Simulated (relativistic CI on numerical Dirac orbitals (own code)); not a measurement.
## Calculated levels, Bk6+

These numbers are calculated, not measured: Dirac-Coulomb-Breit CI, orbitals from a KLI potential per configuration, model QED (radiative potential, 1s self-energy scaled to tabulated hydrogen-like ionisation energies), valence Slater integrals scaled by 0.8 (own radial code, finite nucleus).

CI space (outside the closed core [Rn]): 5f5.

The lowest level is 5f5 6H°_5/2, with 54 % of that term; Hund's rules for 5f5 give 6H° with J = 5/2, in agreement.

```csv
No.,Configuration,Term,J,E (cm⁻¹),%,Lifetime (s),jj configuration (%)
1,5f5,6H°,5/2,0.0,54,,5f5/2^5 (64)
2,5f5,6H°,7/2,6510.1,74,5.68e-02,5f5/2^4 5f7/2 (74)
3,5f5,6F°,5/2,10809.3,34,4.92e-02,5f5/2^4 5f7/2 (57)
4,5f5,6F°,3/2,11455.0,59,1.22e-01,5f5/2^4 5f7/2 (81)
5,5f5,6H°,9/2,11708.8,80,8.53e-02,5f5/2^3 5f7/2^2 (56)
6,5f5,6F°,1/2,12471.4,75,8.25e+00,5f5/2^4 5f7/2 (61)
7,5f5,6H°,11/2,15556.7,70,2.29e-01,5f5/2^3 5f7/2^2 (44)
8,5f5,6F°,7/2,16425.3,58,6.97e-02,5f5/2^3 5f7/2^2 (50)
9,5f5,4I°,15/2,18257.9,21,,5f5/2^4 5f7/2 (81)
10,5f5,6H°,13/2,18287.1,51,9.09e-01,5f5/2^4 5f7/2 (40)
11,5f5,6F°,9/2,21038.7,63,1.86e-01,5f5/2^3 5f7/2^2 (41)
12,5f5,6F°,5/2,22413.3,45,1.02e-02,5f5/2^3 5f7/2^2 (70)
13,5f5,6H°,15/2,24352.4,37,6.87e-02,5f5/2^3 5f7/2^2 (72)
14,5f5,6F°,11/2,24886.0,44,1.10e-01,5f5/2^4 5f7/2 (38)
15,5f5,4F°,3/2,25128.5,67,1.45e-02,5f5/2^3 5f7/2^2 (78)
16,5f5,4I°,9/2,25898.6,56,1.49e-02,5f5/2^3 5f7/2^2 (58)
17,5f5,4L°,13/2,26366.4,45,3.91e-02,5f5/2^3 5f7/2^2 (43)
18,5f5,4K°,11/2,26519.5,42,2.72e-02,5f5/2^3 5f7/2^2 (51)
19,5f5,4P°,5/2,27252.9,31,1.66e-02,5f5/2^3 5f7/2^2 (55)
20,5f5,4G°,7/2,28938.2,42,1.52e-02,5f5/2^3 5f7/2^2 (62)
21,5f5,4M°,17/2,29594.1,64,4.32e-02,5f5/2^3 5f7/2^2 (95)
22,5f5,2P°,1/2,30004.5,67,1.50e-02,5f5/2^3 5f7/2^2 (57)
23,5f5,6P°,3/2,31719.1,47,5.39e-02,5f5/2^3 5f7/2^2 (68)
24,5f5,4G°,9/2,33247.1,45,4.19e-02,5f5/2^3 5f7/2^2 (82)
25,5f5,4L°,15/2,33465.6,49,4.94e-02,5f5/2^3 5f7/2^2 (79)
26,5f5,2G°,7/2,33908.6,36,1.57e-02,5f5/2^3 5f7/2^2 (46)
27,5f5,4M°,19/2,34110.0,57,3.91e-01,5f5/2^3 5f7/2^2 (75)
28,5f5,4I°,9/2,34991.5,28,1.63e-02,5f5/2^4 5f7/2 (41)
29,5f5,4F°,5/2,35151.7,49,1.13e-02,5f5/2^3 5f7/2^2 (47)
30,5f5,4H°,11/2,35162.7,34,5.05e-02,5f5/2^3 5f7/2^2 (61)
```

Energies count from the lowest computed level; ° marks odd parity; lifetimes are radiative, by E1, M1, E2, M2 decay to levels of this space only; some are left blank where a channel outside the calculation adds to the decay or the decay crosses a small, uncertain gap. Filled j subshells are mostly left out of the jj labels.

The mean weight of the leading LS term, summed over parents, in these 30 levels is 51 %, and that of the leading jj configuration (from the same eigenvectors) 61 %, so jj coupling describes them better and the LS labels are nominal.

One configuration and one scale for all Slater integrals: terms of lower spin can come out thousands of cm⁻¹ low, and their order can be wrong.

LS names give the leading component of a level, which can be under half, so a name can repeat, a term be missing and a line seem to break the LS rules.

Cost: the run behind this took 0.32 s (wall time) on one thread (processor not recorded).
